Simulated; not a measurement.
A CCSD(T) single point on `C[CH2][In]([OH])[OH]`.

```yaml
crystal:
  periodic: [false, false, false]
  atoms:
    - {symbol: C, position_ang: [-1.687152, 0.684007, -0.715952]}
    - {symbol: C, position_ang: [-0.233114, 1.082588, -0.490781]}
    - {symbol: In, position_ang: [0.942115, -0.450968, 0.425923]}
    - {symbol: O, position_ang: [1.112485, -0.697415, 2.397360]}
    - {symbol: O, position_ang: [1.971086, -1.825965, -0.587363]}
    - {symbol: H, position_ang: [-2.243098, 1.502028, -1.184700]}
    - {symbol: H, position_ang: [-2.196394, 0.443425, 0.220066]}
    - {symbol: H, position_ang: [-1.777714, -0.184293, -1.372655]}
    - {symbol: H, position_ang: [-0.161988, 1.959020, 0.156189]}
    - {symbol: H, position_ang: [0.257259, 1.330158, -1.434116]}
    - {symbol: H, position_ang: [1.661810, -1.443822, 2.646426]}
    - {symbol: H, position_ang: [2.431502, -2.453864, -0.026398]}
basis:
  gaussian: {orbitals: def2-SVP}
correlation: {method: ccsd_t}
```

```sh
$ dft run in.yaml --threads 4 --pin off --events-out ev --progress --plain --max-ram 10444MiB
```

Log, shortened:

```
Functional definition: HF
1251 factors; integrals over basis functions are off by at most 1.4e-3 eV
mean field evaluation 1: about -11383.7187 eV, gradient 5.5e1 eV
mean field evaluation 2: about -11383.7395 eV, gradient 5.5e1 eV
mean field evaluation 4: about -11389.9225 eV, gradient 3.5e0 eV
mean field evaluation 8: about -11389.9709 eV, gradient 3.8e-4 eV
mean field -11389.97091768 eV, -418.5737108253 hartree, gradient 2.0e-6 eV, S^2 0.000000; 0 other end points of the search recorded, 0 dependent functions left out
8 core orbitals not correlated: weight in the atoms' cores, before any rotation towards them, 1.000 or more for the frozen orbitals, at most 0.000 for the correlated occupied ones
reference -11389.97091768 eV, -418.5737108253 hartree; 20, 20 occupied and 89, 89 virtual orbitals, 1251 factors
second order -20.77335593 eV of doubles, -0.00000000 eV of singles
cycle   1  -21.19162525 eV  change   -4.2e-1 eV  update   1.2e-1
cycle   2  -21.70978874 eV  change   -5.2e-1 eV  update   3.8e-2
cycle   3  -21.88868788 eV  change   -1.8e-1 eV  update   2.4e-2
cycle   4  -21.89089218 eV  change   -2.2e-3 eV  update   6.8e-3
cycle   5  -21.88599356 eV  change    4.9e-3 eV  update   3.0e-3
cycle   6  -21.88604439 eV  change   -5.1e-5 eV  update   1.0e-3
cycle   7  -21.88565327 eV  change    3.9e-4 eV  update   3.2e-4
cycle   8  -21.88551828 eV  change    1.3e-4 eV  update   9.3e-5
cycle   9  -21.88552484 eV  change   -6.6e-6 eV  update   3.1e-5
perturbative correction -0.58675925 eV, -0.0215630049 hartree
Total energy: -11412.44320177 eV, -419.3995520334 hartree
```

Hardware: 4 threads of an Arm Neoverse V1 on a shared host. Wall time 14 s, peak host memory 0.76 GiB.

The correlation energy is -22.472 eV, 2.6 % of it from (T); the T1 diagnostic reads 0.0139.
